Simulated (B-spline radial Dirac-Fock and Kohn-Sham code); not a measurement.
The Sc-like isoelectronic sequence (21 electrons), Z = 73 to 84

Calculated with a B-spline atomic structure program, using relaxed Dirac-Fock hole states (ΔSCF) with Breit and QED corrections and a finite nucleus. Binding energies in eV, tabulated ground configurations ([Ar] 3d3 throughout). Electron correlation is not included.

| ion | 1s | 2s | 2p3/2 | 3p3/2 | outermost level | NIST ionisation energy |
| --- | --- | --- | --- | --- | --- | --- |
| Ta⁵²⁺ | 70910.0 | 15083.3 | 13285.9 | 5162.9 | 4838.7 (3d) | 4877 ± 4 |
| W⁵³⁺ | 73132.6 | 15610.9 | 13719.5 | 5345.9 | 5013.8 (3d) | 5063 ± 4 |
| Re⁵⁴⁺ | ? | ? | ? | ? | ? | ? |
| Os⁵⁵⁺ | 77709.2 | 16701.6 | 14608.5 | 5722.0 | 5373.6 (3d) | 5421 ± 5 |
| Ir⁵⁶⁺ | 80064.9 | 17265.2 | 15063.7 | 5915.0 | 5558.2 (3d) | 5609 ± 5 |
| Pt⁵⁷⁺ | 82466.1 | 17841.2 | 15526.3 | 6111.4 | 5745.9 (3d) | 5800 ± 6 |
| Au⁵⁸⁺ | 84914.0 | 18429.9 | 15996.0 | 6311.1 | 5936.9 (3d) | 5994 ± 6 |
| Hg⁵⁹⁺ | 87409.0 | 19031.6 | 16473.1 | 6514.1 | 6131.0 (3d) | 6192 ± 7 |
| Tl⁶⁰⁺ | 89952.4 | 19646.4 | 16957.4 | 6720.6 | 6328.2 (3d) | 6392 ± 10 |
| Pb⁶¹⁺ | 92544.6 | 20274.8 | 17449.0 | 6930.4 | 6528.7 (3d) | 6597 ± 12 |
| Bi⁶²⁺ | 95186.9 | 20916.9 | 17947.9 | 7143.6 | 6732.3 (3d) | 6804 ± 15 |
| Po⁶³⁺ | 97879.5 | 21573.0 | 18454.2 | 7360.2 | 6939.2 (3d) | 7015 ± 19 |

Task: Fill in the row of Re⁵⁴⁺.

Result: 1s 75398.9, 2s 16150.3, 2p3/2 14160.4, 3p3/2 5532.3, outermost 5192.1 (3d), NIST 5236 ± 5 eV.

NIST's values are for the lowest levels; a dash marks a value that is missing or belongs to another shell. Their kind here: semi-empirical, theoretical. Where a p, d or f shell is open in either ion the computed value averages over both j values and all terms, while the table refers to the lowest levels; that difference holds spin-orbit splitting (largest in heavy or highly charged ions), term energies where several electrons share open shells, and correlation, and it can reach 10 % or more.
